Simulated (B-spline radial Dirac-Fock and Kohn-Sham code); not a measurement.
**Total and shell-resolved photoionisation of Rf²⁺**

System: the Rf²⁺ ion, configuration [Rn] 5f14 7s2 (predicted ground configuration).

Level of theory: independent-particle photoionisation in a Dirac-Hartree-Slater potential with a Latter tail, all multipoles, thresholds from Dirac-Fock ΔSCF; a radial atomic solver.

Computed thresholds (eV): K 156825.2, L1 31002.7, L2 29998.5, L3 22897.2, M1 8217.8, M2 7756.8, M3 6056.7, M4 5354.1, M5 5041.4, N1 2295.0, N2 2078.2, N3 1605.0, N4 1267.9, N5 1185.9, N6 740.9, N7 718.2, O1 572.1, O2 479.0, O3 354.7, O4 217.8, O5 199.3, O6 43.73, O7 40.84, P1 107.1, P2 75.19, P3 53.20, Q1 22.14.

| photon energy (eV) | total (b) | K (%) | L (%) | M (%) | N (%) | O (%) | P (%) | Q (%) |
| --- | --- | --- | --- | --- | --- | --- | --- | --- |
| 37 | 194500 | – | – | – | – | – | – | 100.0 |
| 56.3 | 1.009e+07 | – | – | – | – | 75.7 | 23.6 | 0.8 |
| 73.5 | 1.757e+07 | – | – | – | – | 94.1 | 5.7 | 0.2 |
| 124 | 2.189e+07 | – | – | – | – | 95.9 | 4.0 | 0.1 |
| 202 | 3.375e+06 | – | – | – | – | 91.8 | 8.0 | 0.2 |
| 299 | 661400 | – | – | – | – | 80.5 | 18.9 | 0.6 |
| 308 | 636900 | – | – | – | – | 80.8 | 18.6 | 0.6 |
| 667 | 954400 | – | – | – | – | 96.0 | 3.9 | 0.1 |
| 775 | 1.450e+06 | – | – | – | 42.5 | 55.3 | 2.1 | 0.1 |
| 1080 | 3.116e+06 | – | – | – | 82.3 | 17.1 | 0.6 | 0.0 |
| 1340 | 2.516e+06 | – | – | – | 84.3 | 15.2 | 0.6 | 0.0 |
| 2900 | 549100 | – | – | – | 83.1 | 16.1 | 0.8 | 0.0 |
| 3990 | 264200 | – | – | – | 82.1 | 16.9 | 1.0 | 0.0 |
| 4620 | 187000 | – | – | – | 81.5 | 17.3 | 1.1 | 0.0 |
| 5020 | 153600 | – | – | – | 81.3 | 17.5 | 1.1 | 0.0 |
| 6050 | 297100 | – | – | 66.9 | 26.8 | 5.9 | 0.4 | 0.0 |
| 9460 | 124500 | – | – | 73.6 | 21.0 | 5.0 | 0.4 | 0.0 |
| 9820 | 113500 | – | – | 73.6 | 21.0 | 5.0 | 0.5 | 0.0 |
| 12100 | 67280 | – | – | 73.5 | 20.9 | 5.1 | 0.5 | 0.0 |
| 12200 | 65900 | – | – | 73.5 | 20.9 | 5.1 | 0.5 | 0.0 |
| 23800 | 27270 | – | 55.8 | 32.4 | 9.1 | 2.3 | 0.3 | 0.0 |
| 24300 | 25800 | – | 55.8 | 32.4 | 9.1 | 2.4 | 0.3 | 0.0 |
| 25300 | 23170 | – | 55.6 | 32.5 | 9.2 | 2.4 | 0.3 | 0.0 |
| 110000 | 862.5 | – | 74.5 | 18.6 | 5.2 | 1.4 | 0.3 | 0.0 |

Run: 12 s of CPU time on 1 thread of Neoverse-N1 (shared host), peak memory 0.48 GiB.
